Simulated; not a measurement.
Question: Predict a relaxed structure of fac-Ir(salicylaldiminate)3 (C21H18IrN3O3), charge 0, singlet, at PBE-D4/def2-SVP.

Answer: 
```xyz
46

C     2.530    0.123   -1.288
C     3.707   -0.644   -1.569
C     4.682   -0.193   -2.446
C     4.551    1.057   -3.106
C     3.424    1.825   -2.862
C     2.394    1.401   -1.965
C     1.272    2.275   -1.808
C    -0.065   -1.402    2.467
C    -0.435   -2.652    3.061
C    -0.097   -2.968    4.368
C     0.636   -2.060    5.176
C     1.015   -0.843    4.633
C     0.688   -0.472    3.292
C     1.148    0.805    2.842
C    -2.238   -0.395   -1.704
C    -2.676   -1.108   -2.867
C    -4.006   -1.123   -3.257
C    -4.996   -0.429   -2.512
C    -4.609    0.267   -1.378
C    -3.250    0.313   -0.940
C    -2.979    1.052    0.255
Ir   -0.067    0.502    0.155
N     0.239    2.092   -1.015
N     0.930    1.349    1.664
N    -1.802    1.246    0.809
O     1.673   -0.387   -0.453
O    -0.428   -1.198    1.234
O    -0.969   -0.442   -1.421
H     3.795   -1.613   -1.057
H     5.569   -0.818   -2.633
H     5.328    1.407   -3.801
H     3.299    2.796   -3.368
H     1.280    3.196   -2.421
H    -0.486    2.818   -1.070
H    -0.998   -3.350    2.425
H    -0.401   -3.943    4.782
H     0.903   -2.320    6.210
H     1.590   -0.125    5.241
H     1.750    1.390    3.563
H     1.378    2.262    1.517
H    -1.902   -1.646   -3.434
H    -4.297   -1.686   -4.158
H    -6.049   -0.449   -2.826
H    -5.362    0.808   -0.781
H    -3.854    1.505    0.759
H    -1.817    1.777    1.689
```
Point group C3 (tolerance 0.1 Å). The metal has 6 neighbours: N 2.00 Å, N 2.00 Å, N 2.00 Å, O 2.05 Å, O 2.05 Å, O 2.05 Å. This is one stationary point.

In the def2 sets Ir takes a core potential; there is no spin–orbit coupling. Single mean-field runs in def2-SVP are fitted with def2-universal-jkfit. The restricted singlet is unstable towards broken spin symmetry in Hartree–Fock (as tested in another run); at PBE-D4/def2-SVP this wasn't settled. Another isomer (singlet) lies 0.09 eV lower at PBE0-D4/def2-TZVP; other spin states weren't run for this one.

The PBE-D4/def2-SVP relaxation behind this (46 atoms in its input) needed 30 s of wall time on one NVIDIA H100 GPU, with 4 threads of AMD EPYC 7R13. Command: `dft run in.yaml --threads 4 --pin off --events-out ev --progress --plain --max-ram 66560MiB --backend cuda --devices 0, --max-vram 37GiB`. The host and GPU were shared, and the program was a development build.
